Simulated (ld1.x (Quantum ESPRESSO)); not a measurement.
# u(r) = r·R(r): atom against pseudo-atom (polonium (Po))

Columns: radius, all-electron u(r) and pseudo u(r) of the 6p shell (level -9.21 eV) of polonium in the configuration [Xe] 4f14 5d10 6s2 6p3.5; PBEsol, scalar-relativistic, TM scheme, ld1.x (Quantum ESPRESSO) 7.5.

| r (bohr) | all-electron | pseudo |
| --- | --- | --- |
| 0.125 | -0.1452 | 0.0026 |
| 0.250 | 0.1541 | 0.0105 |
| 0.375 | 0.1505 | 0.0240 |
| 0.500 | -0.0942 | 0.0437 |
| 0.625 | -0.2793 | 0.0701 |
| 0.750 | -0.3247 | 0.1041 |
| 0.875 | -0.2581 | 0.1463 |
| 1.000 | -0.1283 | 0.1972 |
| 1.125 | 0.0247 | 0.2565 |
| 1.250 | 0.1756 | 0.3229 |
| 1.375 | 0.3109 | 0.3935 |
| 1.500 | 0.4245 | 0.4646 |
| 1.625 | 0.5152 | 0.5313 |
| 1.750 | 0.5841 | 0.5890 |
| 1.875 | 0.6335 | 0.6345 |
| 2.000 | 0.6660 | 0.6660 |
| 2.125 | 0.6841 | 0.6841 |
| 2.250 | 0.6905 | 0.6905 |
| 2.375 | 0.6874 | 0.6874 |
| 2.500 | 0.6766 | 0.6766 |
| 2.625 | 0.6599 | 0.6599 |
| 2.750 | 0.6387 | 0.6387 |
| 2.875 | 0.6142 | 0.6142 |
| 3.000 | 0.5873 | 0.5873 |
| 3.125 | 0.5588 | 0.5588 |
| 3.250 | 0.5295 | 0.5295 |

(1) How many radial nodes do the two functions have?

(2) At about which radius was the pseudo-wave matched?

(3) Is the pseudo-wave norm-conserving?

## Answers

(1) The all-electron 6p function has n − l − 1 = 4 (the table is too coarse to show those close to the nucleus); the pseudo-wave has 0, since the states of the same l below it are removed with the core.

(2) 2.35 bohr. The columns agree to 0.0005 from 2.00 bohr on; several derivatives are matched, so the curves merge somewhat inside the radius.

(3) Yes: the TM scheme keeps the norm inside the radius equal to the all-electron one, which fixes the energy derivative of the logarithmic derivative at the level.

Cost: the run behind this took 6.5 s on one thread (processor not recorded).
